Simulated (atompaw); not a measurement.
neon PAW (atompaw): all-electron and pseudo phase curves

atompaw 4.2.0.5 input, output lines left out:

```
Ne 10
GGA-PBE loggrid 1500 logderivrange -6 5 276
2 2 0 0 0 0
2 1 5
0 0 0
c
v
v
1
1.05 1.00 1.00 1.00
y
0.5
n
y
2.7
n
custom rrkj gramschmidtortho sinc
2 0 troulliermartins
0.50
0.50
1.05
1.05
```

The phase is arctan(r·u′/u) with u = r·R(r), unwrapped; energies in Ry, scanned from -6 to 5 Ry. A pole is an energy at which the radial function vanishes at the test radius. The pseudo phase is shifted by a multiple of π to meet the all-electron one at the reference energy, and phase errors are pseudo minus all-electron; the curves can meet again beyond the range given. Levels narrower than the energy grid can be missing from the lists of poles.

For each channel, where are the poles, and over which energies does the pseudopotential scatter like the atom?

```json
{"channel": "s", "radius (bohr)": "1.05", "reference energy (Ry)": "-4.08", "poles, all-electron": "0.51", "poles, pseudo": "0.51", "unbroken range about the reference energy with phases within 0.05 rad": "the whole range", "phase error 1 Ry above the reference energy (rad)": "-0.000"}
{"channel": "p", "radius (bohr)": "1.05", "reference energy (Ry)": "-2.37", "poles, all-electron": "1.14", "poles, pseudo": "1.14", "unbroken range about the reference energy with phases within 0.05 rad": "the whole range", "phase error 1 Ry above the reference energy (rad)": "-0.000"}
```

Phases in the s channel:

| E (Ry) | all-electron | pseudo |
| --- | --- | --- |
| -6.00 | 0.317 | 0.316 |
| -5.52 | 0.028 | 0.028 |
| -5.04 | -0.304 | -0.304 |
| -4.56 | -0.616 | -0.616 |
| -4.08 | -0.865 | -0.865 |
| -3.60 | -1.047 | -1.047 |
| -3.12 | -1.179 | -1.179 |
| -2.64 | -1.276 | -1.276 |
| -2.16 | -1.350 | -1.350 |
| -1.68 | -1.409 | -1.409 |
| -1.20 | -1.456 | -1.456 |
| -0.72 | -1.495 | -1.495 |
| -0.24 | -1.528 | -1.528 |
| 0.24 | -1.556 | -1.556 |
| 0.72 | -1.581 | -1.581 |
| 1.20 | -1.604 | -1.604 |
| 1.68 | -1.625 | -1.625 |
| 2.16 | -1.644 | -1.644 |
| 2.64 | -1.661 | -1.662 |
| 3.12 | -1.679 | -1.679 |
| 3.60 | -1.695 | -1.695 |
| 4.08 | -1.711 | -1.711 |
| 4.56 | -1.726 | -1.727 |

The atompaw run behind this took 0.31 s on one thread (processor not recorded).
